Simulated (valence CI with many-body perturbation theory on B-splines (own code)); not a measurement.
# Level structure of Ra⁴⁸⁺

Method: relativistic CI+MBPT: four valence electrons over a frozen Dirac-Fock core [Kr], a basis of 7 s, 7 p, 8 d, 6 f, 4 g, 1 h functions for each j, with the one-electron correlation potential Σ1 (screened to all orders), the two-electron term Σ2, the three-electron term Σ3, Breit, model QED; selected single and double excitations, second order for the rest (own B-spline code, finite nucleus).

The last digits are not significant, and no measured levels were compared; by estimate large intervals hold to a few tenths of a per cent, small ones and those within an open d or f shell to about a per cent. The list stops below the first excitations out of the core. Only levels of the ground parity were solved; by the run's estimate the other parity begins above the list, which can be wrong where configurations are misplaced.

Levels 1 to 31 of 31, with energies above the lowest level, (4d3/2^4) J=0. "Leading %" is the weight of the configuration and term that name the level; weights of strongly mixed levels are sums over their largest components and can fall short. In the jj column 3d3/2^4 stands for four electrons in 3d with j = 3/2. Lifetimes count E1, E2, E3, M1 and M2 decay at the calculated energies, and are blank where another channel may lead or the interval is too uncertain; long ones can be off by a factor of two.

| No. | Configuration | Term | J | E (eV) | Leading % | Lifetime | Second component | Leading jj |
| --- | --- | --- | --- | --- | --- | --- | --- | --- |
| 1 | 4d⁴ | ³P | 0 | 0.00 | 61 |  | 24 % 4d⁴ ⁵D | 4d3/2^4 (99 %) |
| 2 | 4d⁴ | ⁵D | 1 | 41.41 | 55 | 1.12 μs | 44 % 4d⁴ ³P | 4d3/2^3 4d5/2 (99 %) |
| 3 | 4d⁴ | ³F | 4 | 47.79 | 28 |  | 25 % 4d⁴ ¹G | 4d3/2^3 4d5/2 (99 %) |
| 4 | 4d⁴ | ⁵D | 2 | 49.19 | 28 | 252 μs | 19 % 4d⁴ ³D | 4d3/2^3 4d5/2 (97 %) |
| 5 | 4d⁴ | ³F | 3 | 50.72 | 31 |  | 20 % 4d⁴ ³G | 4d3/2^3 4d5/2 (98 %) |
| 6 | 4d⁴ | ⁵D | 2 | 87.23 | 57 | 663 ns | 14 % 4d⁴ ³P | 4d3/2^2 4d5/2^2 (98 %) |
| 7 | 4d⁴ | ⁵D | 0 | 87.26 | 67 | 488 ns | 23 % 4d⁴ ¹S | 4d3/2^2 4d5/2^2 (99 %) |
| 8 | 4d⁴ | ³H | 4 | 89.06 | 40 | 1.11 μs | 33 % 4d⁴ ⁵D | 4d3/2^2 4d5/2^2 (99 %) |
| 9 | 4d⁴ | ⁵D | 3 | 89.69 | 48 | 1.12 μs | 28 % 4d⁴ ³G | 4d3/2^2 4d5/2^2 (97 %) |
| 10 | 4d⁴ | ³H | 5 | 91.93 | 66 | 2.27 μs | 34 % 4d⁴ ³G | 4d3/2^2 4d5/2^2 (100 %) |
| 11 | 4d⁴ | ¹I | 6 | 93.77 | 55 | 4.85 ms | 45 % 4d⁴ ³H | 4d3/2^2 4d5/2^2 (100 %) |
| 12 | 4d⁴ | ³D | 1 | 94.14 | 44 | 1.20 μs | 38 % 4d⁴ ³P | 4d3/2^2 4d5/2^2 (98 %) |
| 13 | 4d⁴ | ³F | 3 | 95.61 | 45 | 1.74 μs | 21 % 4d⁴ ³G | 4d3/2^2 4d5/2^2 (99 %) |
| 14 | 4d⁴ | ³G | 4 | 96.30 | 52 |  | 40 % 4d⁴ ¹G | 4d3/2^2 4d5/2^2 (99 %) |
| 15 | 4d⁴ | ³F | 2 | 96.95 | 34 | 3.68 μs | 29 % 4d⁴ ³P | 4d3/2^2 4d5/2^2 (98 %) |
| 16 | 4d⁴ | ³F | 2 | 103.16 | 53 | 994 ns | 28 % 4d⁴ ³P | 4d3/2^2 4d5/2^2 (98 %) |
| 17 | 4d⁴ | ³F | 4 | 105.56 | 65 | 3.66 μs | 30 % 4d⁴ ¹G | 4d3/2^2 4d5/2^2 (99 %) |
| 18 | 4d⁴ | ¹D | 2 | 111.80 | 48 | 17.3 μs | 26 % 4d⁴ ³P | 4d3/2^2 4d5/2^2 (97 %) |
| 19 | 4d⁴ | ¹S | 0 | 120.10 | 52 | 3.50 μs | 48 % 4d⁴ ³P | 4d3/2^2 4d5/2^2 (93 %) |
| 20 | 4d⁴ | ⁵D | 4 | 134.98 | 41 | 545 ns | 24 % 4d⁴ ³H | 4d3/2 4d5/2^3 (98 %) |
| 21 | 4d⁴ | ³F | 3 | 135.45 | 40 | 489 ns | 34 % 4d⁴ ⁵D | 4d3/2 4d5/2^3 (98 %) |
| 22 | 4d⁴ | ³D | 1 | 137.93 | 45 | 400 ns | 30 % 4d⁴ ³P | 4d3/2 4d5/2^3 (98 %) |
| 23 | 4d⁴ | ³G | 5 | 138.98 | 66 | 978 ns | 34 % 4d⁴ ³H | 4d3/2 4d5/2^3 (100 %) |
| 24 | 4d⁴ | ³H | 6 | 139.51 | 55 | 1.18 μs | 45 % 4d⁴ ¹I | 4d3/2 4d5/2^3 (100 %) |
| 25 | 4d⁴ | ³F | 2 | 142.69 | 45 | 630 ns | 37 % 4d⁴ ³P | 4d3/2 4d5/2^3 (98 %) |
| 26 | 4d⁴ | ³D | 3 | 143.73 | 37 | 837 ns | 29 % 4d⁴ ¹F | 4d3/2 4d5/2^3 (99 %) |
| 27 | 4d⁴ | ¹S | 0 | 147.11 | 69 | 1.07 μs | 25 % 4d⁴ ³P | 4d3/2 4d5/2^3 (92 %) |
| 28 | 4d⁴ | ³P | 1 | 150.68 | 87 | 703 ns | 10 % 4d⁴ ³D | 4d3/2 4d5/2^3 (99 %) |
| 29 | 4d⁴ | ³F | 3 | 150.90 | 63 | 979 ns | 33 % 4d⁴ ¹F | 4d3/2 4d5/2^3 (100 %) |
| 30 | 4d⁴ | ¹G | 4 | 151.42 | 62 | 911 ns | 24 % 4d⁴ ³F | 4d3/2 4d5/2^3 (98 %) |
| 31 | 4d⁴ | ¹D | 2 | 152.87 | 56 | 986 ns | 26 % 4d⁴ ³P | 4d3/2 4d5/2^3 (95 %) |

The ionisation energy to 4d³ ⁴F3/2 of the next ion comes out as 2663.7 eV (NIST: 2662 ± 4 eV (theoretical)). All 31 levels together are meant to be complete up to 170.03 eV.

The calculation behind this took 85 s (wall time) on one thread of Arm Neoverse N1. The host was shared with other jobs.
